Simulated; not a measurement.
Basis-set extrapolation for `O=C[SiH](O)S` (PBE0-D4/def2-TZVP geometry, frozen core). Multiplicity 1, RHF reference.

|  | def2-TZVPP | def2-QZVPP |
| --- | --- | --- |
| HF | -876.558107 | -876.587418 |
| MP2 correlation | -0.918731 | -0.992871 |
| CCSD(T) correlation | -0.994709 | not run |

Energies in hartree. Use E(X) = E(∞) + A·exp(−7.88·√X) for Hartree–Fock and E(X) = E(∞) + B·X^(−2.97) for correlation, with X = 3 and 4, and add CCSD(T) minus MP2 of the smaller set to the MP2 limit.

What is the CCSD(T) energy at the basis-set limit?

HF limit: -876.587418 + (-0.029311) × 0.13774 = -876.59146. MP2 limit: -0.992871 + (-0.074140) × 0.74074 = -1.04779. Higher-order term: -0.994709 − (-0.918731) = -0.07598. Total: -877.71523 hartree, 426.4 kJ/mol below CCSD(T)/def2-TZVPP.

Wall-clock times of runs on this molecule (9 atoms): PBE0-D4/def2-TZVPP single point, 2 s; CCSD(T)/def2-TZVPP single point, 59 s. They ran on 4 threads of Intel Xeon Platinum 8488C. The hosts were shared, so the times are rough. The program was a development build.
